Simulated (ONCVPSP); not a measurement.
Logarithmic derivatives: protactinium (Pa), ONCV

| Quantity | Value |
| --- | --- |
| Element | protactinium |
| Generator | ONCVPSP 4.0.1 |
| Type | optimised norm-conserving Vanderbilt (ONCV) |
| Functional | PBE |
| Relativity | scalar-relativistic |
| Frozen core | [Xe] 4f14 |
| Valence charge | 23 |
| Reference configuration | 5d10 5f2 6s2 6p6 6d1 7s1.5 7p0.5 |
| Partial waves | 6s+7s: rc 2.20 bohr, ncon 4, nbas 8, qcut 5.3 1/bohr, 2 projectors; 6p+7p: rc 3.35 bohr, ncon 4, nbas 9, qcut 5 1/bohr, 2 projectors; 5d+6d: rc 1.40 bohr, ncon 4, nbas 9, qcut 12.5 1/bohr, 3 projectors, debl 2.5 Ha; 5f: rc 1.20 bohr, ncon 4, nbas 7, qcut 9.5 1/bohr, local |
| Local potential | the f channel |
| Core correction | Teter function, fcfact 2.5, rcfact 1.7 |

The phase is arctan(r·R′/R) of the radial function R(r), unwrapped; energies in Ha, scanned from -5 to 5 Ha. A pole is an energy at which the radial function vanishes at the test radius. The pseudo phase is shifted by a multiple of π to meet the all-electron one at the reference energy, and phase errors are pseudo minus all-electron; the curves can meet again beyond the range given. Levels narrower than the energy grid can be missing from the lists of poles. Where the grid stepped over a known ghost or core level, its pole and its step of π were put in at the level’s energy.

```json
{"channel": "s", "radius (bohr)": "2.23", "reference energy (Ha)": "-0.17", "poles, all-electron": "-1.31, 4.51", "poles, pseudo": "-1.31, 4.17", "unbroken range about the reference energy with phases within 0.05 rad": "below 4.8", "phase error 1 Ha above the reference energy (rad)": "-0.003"}
{"channel": "p", "radius (bohr)": "3.39", "reference energy (Ha)": "-0.05", "poles, all-electron": "-0.79, 1.42, 4.71", "poles, pseudo": "-2.71, -0.79, 1.40, 4.02", "unbroken range about the reference energy with phases within 0.05 rad": "-2.7 to 2.2", "phase error 1 Ha above the reference energy (rad)": "-0.001"}
{"channel": "d", "radius (bohr)": "1.42", "reference energy (Ha)": "-0.11", "poles, all-electron": "-2.69", "poles, pseudo": "-2.69", "unbroken range about the reference energy with phases within 0.05 rad": "the whole range", "phase error 1 Ha above the reference energy (rad)": "+0.000"}
{"channel": "f", "radius (bohr)": "1.22", "reference energy (Ha)": "-0.11", "poles, all-electron": "3.65", "poles, pseudo": "3.79", "unbroken range about the reference energy with phases within 0.05 rad": "the whole range", "phase error 1 Ha above the reference energy (rad)": "+0.001"}
```

Note: ghosts flagged at negative energy: s at -332.5 eV, p at -73.9 eV; no localised positive-energy state flagged. A true bound ghost makes a file unfit for plane-wave use.

Phases in the s channel:

| E (Ha) | all-electron | pseudo |
| --- | --- | --- |
| -4.96 | 1.369 | 1.369 |
| -4.72 | 1.360 | 1.360 |
| -4.48 | 1.349 | 1.349 |
| -4.24 | 1.336 | 1.336 |
| -4.00 | 1.321 | 1.321 |
| -3.76 | 1.302 | 1.302 |
| -3.52 | 1.278 | 1.278 |
| -3.28 | 1.246 | 1.246 |
| -3.04 | 1.201 | 1.201 |
| -2.80 | 1.129 | 1.129 |
| -2.56 | 0.998 | 0.997 |
| -2.32 | 0.681 | 0.681 |
| -2.08 | -0.248 | -0.248 |
| -1.84 | -1.122 | -1.122 |
| -1.60 | -1.419 | -1.419 |
| -1.36 | -1.551 | -1.551 |
| -1.12 | -1.632 | -1.632 |
| -0.88 | -1.692 | -1.692 |
| -0.64 | -1.747 | -1.747 |
| -0.40 | -1.802 | -1.802 |
| -0.16 | -1.866 | -1.866 |
| 0.08 | -1.949 | -1.949 |
| 0.32 | -2.068 | -2.068 |
| 0.56 | -2.261 | -2.261 |
| 0.80 | -2.606 | -2.609 |
| 1.04 | -3.175 | -3.182 |
| 1.28 | -3.744 | -3.753 |
| 1.52 | -4.088 | -4.095 |
| 1.76 | -4.277 | -4.284 |
| 2.00 | -4.391 | -4.397 |
| 2.24 | -4.466 | -4.472 |
| 2.48 | -4.519 | -4.526 |
| 2.72 | -4.560 | -4.567 |
| 2.96 | -4.591 | -4.599 |
| 3.20 | -4.617 | -4.627 |
| 3.44 | -4.639 | -4.650 |
| 3.68 | -4.659 | -4.671 |
| 3.92 | -4.676 | -4.692 |
| 4.16 | -4.691 | -4.712 |
| 4.40 | -4.706 | -4.733 |
| 4.64 | -4.720 | -4.757 |
| 4.88 | -4.733 | -4.788 |

Timing: the ONCVPSP run behind this took 9.1 s of wall time on one thread (processor not recorded).
